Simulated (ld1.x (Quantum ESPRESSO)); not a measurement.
**Varying the TM potential for Ac (Z = 89)**

Base potential:

* Element: Ac
* Generator: ld1.x (Quantum ESPRESSO) 7.5
* Type: norm-conserving Troullier–Martins (Kleinman–Bylander form)
* Functional: PBEsol
* Relativity: scalar-relativistic
* Frozen core: [Xe] 4f14 5d10
* Valence charge: 11
* Reference configuration: 6s2 6p6 6d2 7s1 7p0
* Partial waves: 6s (bound): rc 2.45 bohr; 6d (bound): rc 2.65 bohr; 5f channel at -0.15 Ry: rc 2.15 bohr; 6p (bound): rc 2.35 bohr
* Local potential: the p channel
* Core correction: none

Occupied shells without a wave of their own: 7s. They enter only through the test configuration that unscreens the potential.

Cutoffs, loose and tight: the cutoffs (Ry, on a coarse ladder) from which the occupation-weighted sum of valence levels, in a spherical-Bessel basis at the reference potential, stays within 10 and 1 mRy of its value at 400 Ry. They do not see the model core or the augmentation charge, which bear on the density cutoff. Test errors are all-electron minus pseudo excitation energies from the reference, over the configurations 6s2 6p6 6d1 7s2 7p0; 6s2 6p6 6d1 7s1 7p0; 6s2 6p6 6d1 7s0 7p0; 6s2 6p6 6d1 7s1 7p1; 6s2 6p6 6d1 7s0 7p1; 6s2 6p6 6d0 7s2 7p0; 6s1 6p6 6d1 7s2 7p0. A dash means not determined; rows that change the core or the reference have their own tests. The largest error is taken over the tests solved by every variant that gives reliable tests at all: 6s2 6p6 6d0 7s2 7p0; 6s2 6p6 6d1 7s0 7p0; 6s2 6p6 6d1 7s1 7p0; 6s2 6p6 6d1 7s2 7p0.

Cutoffs are not given where the Bessel-basis levels miss the radial ones by over 6 mRy, ghosts where they miss by over 20 mRy; a channel whose overlap is not positive is not tested.

| change | outcome | cutoff, loose | cutoff, tight | bound ghosts | largest test error (meV) |
| --- | --- | --- | --- | --- | --- |
| base | generated, misses its reference levels by 0.45 eV | 30 Ry | 40 Ry | none | -825 |
| all radii scaled by about 0.76 (s 1.86, p 1.78, d 2.00, f 1.62 bohr) | generated | 45 Ry | 80 Ry | none | -156 |
| all radii scaled by about 1.19 (s 2.92, p 2.80, d 3.16, f 2.56 bohr) | generated, misses its reference levels by 1.39 eV | 15 Ry | 25 Ry | none | -2420 |
| all radii scaled by about 1.27 (s 3.10, p 2.98, d 3.36, f 2.72 bohr) | generated, misses its reference levels by 1.80 eV | 15 Ry | 18 Ry | none | -3078 |
| all radii scaled by about 1.36 (s 3.34, p 3.20, d 3.60, f 2.92 bohr) | generated, misses its reference levels by 2.42 eV | – | – | none | -4137 |

(1) What comes out with this change to the base: all radii scaled by about 1.08 (s 2.64, p 2.54, d 2.86, f 2.32 bohr)?

(2) What comes out with this change to the base: all radii scaled by about 0.88 (s 2.16, p 2.08, d 2.34, f 1.90 bohr)?

Answers

(1) outcome: generated, misses its reference levels by 0.78 eV; cutoff, loose: 21 Ry; cutoff, tight: 35 Ry; bound ghosts: none; largest test error (meV): -1404.

(2) outcome: generated, misses its reference levels by 0.16 eV; cutoff, loose: 35 Ry; cutoff, tight: 60 Ry; bound ghosts: none; largest test error (meV): -303.

Reading the sweep of the scale of all radii (base = 1) (base included, trends over the rows without a ghost): The loose cutoff falls from 45 Ry at 0.76 to 15 Ry at 1.27. A larger radius leaves more room for a smooth pseudo-wave, so fewer plane waves are needed; a smaller one forces it to follow the all-electron wave where it bends sharply.

Run times: 7 timed runs behind this took 6.4 to 8 s of wall time each (median 6.8 s), on one thread (processor not recorded).
